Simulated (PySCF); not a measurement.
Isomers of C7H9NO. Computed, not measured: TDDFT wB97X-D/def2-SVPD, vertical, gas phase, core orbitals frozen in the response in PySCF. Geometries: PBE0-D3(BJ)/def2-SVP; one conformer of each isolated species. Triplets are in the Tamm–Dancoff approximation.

**Question.** Rank by computed HOMO energy, lowest first.
A. `COc1cccc(N)c1`
B. `COCC1=CC=NC=C1`
C. `N#C[C@@H]1CC[C@H]2O[C@H]2C1`
D. `C=C=C=CCNC(C)=O`

**Answer.** C (-10.06 eV), B (-9.23 eV), D (-8.68 eV), A (-7.60 eV).

```csv
SMILES,HOMO (eV),gap (eV),S1 (eV),first f ≥ 0.01 (nm),α (au),LUMO (eV),S1 mainly
N#C[C@@H]1CC[C@H]2O[C@H]2C1,-10.06,12.05,7.69,153,81.2,2.00,H-3→L+1 (20%)
COCc1ccncc1,-9.23,10.24,5.10,222,92.5,1.01,H→L (97%)
C=C=C=CCNC(C)=O,-8.68,8.66,4.10,236,112.7,-0.02,H-1→L (67%)
COc1cccc(N)c1,-7.60,9.38,4.95,251,97.5,1.77,H→L (78%)
```

H and L stand for HOMO and LUMO.

Time and hardware: 4 timed runs behind this (TDDFT wB97X-D/def2-SVPD; inputs of 18 atoms) took 77 s to 5.9 min of wall time each, on one thread (processor not recorded).
